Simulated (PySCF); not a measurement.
C₆ coefficients of unlike pairs at PBE0

Calculated with PySCF 2.14 from the dipole response of each species, C₆(A,B) = (3/π) ∫ α_A(iu) α_B(iu) du, in atomic units, from isotropic polarisabilities. For ions this is the dispersion term alone; charge-induced terms of lower order in 1/R come first.

```tsv
species	configuration	basis	relativity	α (bohr³)	C₆ (like pair)
Ag²⁺	[Kr] 4d9 (2D)	def2-TZVPPD with the def2 core potential (28 electrons) (6s4p3d2f1g)	core potential	4.862	22.47
He	1s2 (1S)	aug-cc-pVTZ with one added diffuse shell each of s, p, d type (5s4p3d)	none	1.495	1.615
Zn⁺	[Ar] 3d10 4s1 (2S)	x2c-TZVPPall with one added diffuse shell each of s, p, d, f type (7s6p5d3f1g)	spin-free X2C	18.12	76.09
Rn	[Rn] (1S)	aug-cc-pVDZ-PP with ECP60MDF (5s4p3d)	core potential	32.44	385.8
```

(1) Estimate C₆ for He with Ag²⁺.

No spin-orbit coupling is included.

The other pairs:

```csv
pair,C₆
"Rn, Ag²⁺",82.18
"Zn⁺, Ag²⁺",35.37
"Rn, He",23.72
"Rn, Zn⁺",168.1
"Zn⁺, He",10.09
```

Results:

(1) The integral gives 5.889. The combination rule 2 C_A C_B / (C_A α_B/α_A + C_B α_A/α_B) gives 5.967 and the geometric mean 6.024.
